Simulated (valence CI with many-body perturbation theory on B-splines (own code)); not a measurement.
**Ts CXIII: fill in the table**

Method: relativistic CI+MBPT: three valence electrons over a frozen Dirac-Fock core [He], a basis of 11 s, 11 p, 9 d, 7 f, 5 g, 2 h, 1 i functions for each j, with the one-electron correlation potential Σ1, the two-electron term Σ2, the three-electron term Σ3, Breit, model QED; selected CI, second order for the rest (own B-spline code, finite nucleus).

The last digits are not significant, and no measured levels were compared; by estimate large intervals hold to a few tenths of a per cent, small ones and those within an open d or f shell to about a per cent. The start configuration was taken from a lighter ion of the sequence.

```tsv
Level	E (Ry)
(2s^2 2p1/2) J=1/2	0.0
(2s 2p1/2^2) J=1/2	31.4
(2s^2 2p3/2) J=3/2	1085.4
(2s 2p1/2 2p3/2) J=3/2 [a]	1100.7
(2s 2p1/2 2p3/2) J=5/2	1102.7
(2s 2p1/2 2p3/2) J=3/2 [b]	1115.2
(2s 2p1/2 2p3/2) J=1/2	1115.8
(2p1/2^2 2p3/2) J=3/2	?
(2s 2p3/2^2) J=5/2	2190.1
(2s 2p3/2^2) J=1/2	2206.5
(2s 2p3/2^2) J=3/2	?
(2p1/2 2p3/2^2) J=3/2	?
(2p1/2 2p3/2^2) J=5/2	?
(2p1/2 2p3/2^2) J=1/2	2233.4
(2s^2 3s) J=1/2	2618.6
(2s^2 3p1/2) J=1/2	?
(2s 2p1/2 3s) J=1/2 [a]	2632.7
(2s 2p1/2 3s) J=3/2	?
(2s 2p1/2 3p1/2) J=1/2 [a]	2638.7
(2s 2p1/2 3p1/2) J=3/2	2640.1
```

Levels are named by their leading jj configuration (3d3/2^4 stands for four electrons in 3d with j = 3/2), which in mixed levels can hold well under half, so a name can repeat and another be missing. Letters in brackets count levels of one name in rising energy.

(1) The levels stand in rising order. What does the calculation give for the missing energies?

Results:

(1) (2p1/2^2 2p3/2) J=3/2 1146.6; (2s 2p3/2^2) J=3/2 2206.8; (2p1/2 2p3/2^2) J=3/2 2223.3; (2p1/2 2p3/2^2) J=5/2 2223.8; (2s^2 3p1/2) J=1/2 2626.9; (2s 2p1/2 3s) J=3/2 2634.4.

Timing: the run behind this took 2.1 min of wall time on one thread of Arm Neoverse V1. The host was shared with other jobs, which can slow a run.
